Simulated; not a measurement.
Problem. All-electron atom: Hs III in [Rn] 5f14 6d5 7s1. Calculated with a radial shooting solver on a logarithmic mesh with Libxc functionals: Dirac Kohn-Sham, PBE, spin-unpolarised, spherical densities, point nucleus; open shells fill j = l - 1/2 first. Some entries of the table are withheld. Estimate them.

orbital,occ.,eigenvalue (eV),<r> (bohr),<1/r> (bohr^-1)
1s1/2,2,-174515.1,0.01044,(1)
2s1/2,2,-34849.80,0.04296,45.85
2p1/2,2,-33720.51,0.03382,45.50
2p3/2,4,-24853.46,0.04655,27.52
3s1/2,2,-9242.535,0.1134,16.13
3p1/2,2,-8740.665,0.1055,15.95
3p3/2,4,-6613.565,0.1282,11.16
3d3/2,4,-5893.850,0.1095,11.06
3d5/2,6,-5515.762,0.1158,10.30
4s1/2,2,-2591.595,0.2439,6.859
4p1/2,2,-2357.717,0.2403,6.716
4p3/2,4,-1760.781,0.2823,5.085
4d3/2,4,-1414.784,0.2742,4.917
4d5/2,6,-1315.225,0.2856,4.647
4f5/2,6,-860.1105,(2),4.427
4f7/2,8,-831.2898,(3),4.326
5s1/2,2,-655.9366,0.4868,3.144
5p1/2,2,-555.6566,0.4978,3.019
5p3/2,4,-390.2965,0.5825,2.387
5d3/2,4,-249.3492,0.6226,2.177
5d5/2,6,-225.6124,0.6492,2.065
6s1/2,2,-123.1540,1.025,1.355
6p1/2,2,-89.8301,1.112,1.231
5f5/2,6,-63.1812,0.7935,1.648
6p3/2,4,-59.1565,1.358,0.9597
5f7/2,8,-58.6967,0.8141,1.603
6d3/2,4,-23.8699,1.840,0.6967
7s1/2,1,-23.6256,2.505,0.5100
6d5/2,1,-21.6461,1.959,0.6505
7p1/2,0,-16.6717,2.958,0.4269
7p3/2,0,-13.0991,3.572,0.3484

Solution. 
(1) 1s1/2 <1/r> (bohr^-1): 173.9
(2) 4f5/2 <r> (bohr): 0.2655
(3) 4f7/2 <r> (bohr): 0.2709

Cost: the run behind this took 0.34 s of wall time on one thread (processor not recorded).
